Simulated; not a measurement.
Values are calculated unless marked as measured or tabulated.
Species: Fm3+. Configuration: [Rn] 5f10 6d1 (not the ground configuration).

Code: a radial shooting solver on a logarithmic mesh with Libxc functionals. Model: scalar-relativistic Kohn-Sham, BLYP, spin-unpolarised, spherical densities, point nucleus.

Energy parts (Ry):
part                        energy
total                  -69465.7856
kinetic                 85383.2584
electron-nucleus      -179015.1673
Hartree                 25267.9638
exchange-correlation    -1101.8404

Orbitals (lengths in bohr, moments of r in powers of bohr; r(max) is where P^2 peaks; r(90%) holds 90 % of the orbital's charge):
1s: occ. 2; eigenvalue (Ry) -10513.39; r(max) 0.006887; r(90%) 0.0224; <r> 0.01196
2s: occ. 2; eigenvalue (Ry) -2033.590; r(max) 0.04214; r(90%) 0.0788; <r> 0.05020
2p: occ. 6; eigenvalue (Ry) -1630.446; r(max) 0.03708; r(90%) 0.0789; <r> 0.04811
3s: occ. 2; eigenvalue (Ry) -528.6571; r(max) 0.1201; r(90%) 0.191; <r> 0.1299
3p: occ. 6; eigenvalue (Ry) -419.0245; r(max) 0.1253; r(90%) 0.204; <r> 0.1364
3d: occ. 10; eigenvalue (Ry) -336.9264; r(max) 0.1029; r(90%) 0.193; <r> 0.1247
4s: occ. 2; eigenvalue (Ry) -142.9165; r(max) 0.2665; r(90%) 0.399; <r> 0.2790
4p: occ. 6; eigenvalue (Ry) -107.2924; r(max) 0.2895; r(90%) 0.439; <r> 0.3048
4d: occ. 10; eigenvalue (Ry) -76.01852; r(max) 0.2919; r(90%) 0.464; <r> 0.3149
4f: occ. 14; eigenvalue (Ry) -44.39107; r(max) 0.2496; r(90%) 0.467; <r> 0.3047
5s: occ. 2; eigenvalue (Ry) -34.89163; r(max) 0.5420; r(90%) 0.796; <r> 0.5655
5p: occ. 6; eigenvalue (Ry) -23.46002; r(max) 0.6079; r(90%) 0.911; <r> 0.6422
5d: occ. 10; eigenvalue (Ry) -12.72072; r(max) 0.6770; r(90%) 1.07; <r> 0.7397
6s: occ. 2; eigenvalue (Ry) -6.86838; r(max) 1.127; r(90%) 1.74; <r> 1.224
6p: occ. 6; eigenvalue (Ry) -4.11304; r(max) 1.362; r(90%) 2.19; <r> 1.525
5f: occ. 10; eigenvalue (Ry) -2.90182; r(max) 0.8136; r(90%) 1.62; <r> 1.032
6d: occ. 1; eigenvalue (Ry) -1.85412; r(max) 1.888; r(90%) 3.34; <r> 2.247

The highest occupied level is 6d at -25.227 eV. The density falls to 0.001 e/bohr^3 at r = 3.57 bohr.

The run behind this took 0.15 s of wall time on one thread (processor not recorded).
